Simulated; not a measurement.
Reactions of GaH₃Se, SMILES `[GaH2][SeH]`.

Program: an electronic-structure code. Geometries: PBE0-D4/def2-TZVP. ΔE: electronic, gas phase. CBS: MP2 limit from def2 TZ/QZ plus the TZ coupled-cluster correction, frozen cores. This one scheme is used for every species. DFT in def2-TZVPP. For Ga, Ge, Se outer-core shells are correlated without core-valence functions, which leaves a few kJ/mol of doubt a bond. Scalar relativity is left out up to krypton. One conformer a species, not always the lowest.

| reaction | CCSD(T)/CBS(def2) (kJ/mol) |
| --- | --- |
| `[GaH2][SeH]` + H₂ → `[GaH3]` + H₂Se | 105 |
| `[GaH2][SeH]` + `CCO` → `CC[O][GaH2]` + H₂Se | 55 |
| `[GaH2][SeH]` + `C[SiH2][GeH2][CH3]` → `C[SiH2][GaH2]` + `[CH3][GeH2][SeH]` | 60 |
| `[GaH2][SeH]` + `[SiH3]N[SiH3]` → `[SiH3][N]([SiH3])[GaH2]` + H₂Se | ? |
| `[GaH2][SeH]` + `CNC` → `C[N](C)[GaH2]` + H₂Se | 58 |

**Question.** Fill in the missing values. (An estimate is asked.)

**Answer.** The calculation gave: `[GaH2][SeH]` + `[SiH3]N[SiH3]` → `[SiH3][N]([SiH3])[GaH2]` + H₂Se: +49.6 kJ/mol.

Largest T1 diagnostic: 0.015, for `C[N](C)[GaH2]`.

Wall times of runs on species here: PBE0-D4/def2-TZVP vibrational analysis (12 runs), 0.15 s to 3 min each. They ran on 2 to 4 threads of various AMD EPYC, Arm Neoverse and Intel Xeon processors (where recorded). Some shared hosts; development build.
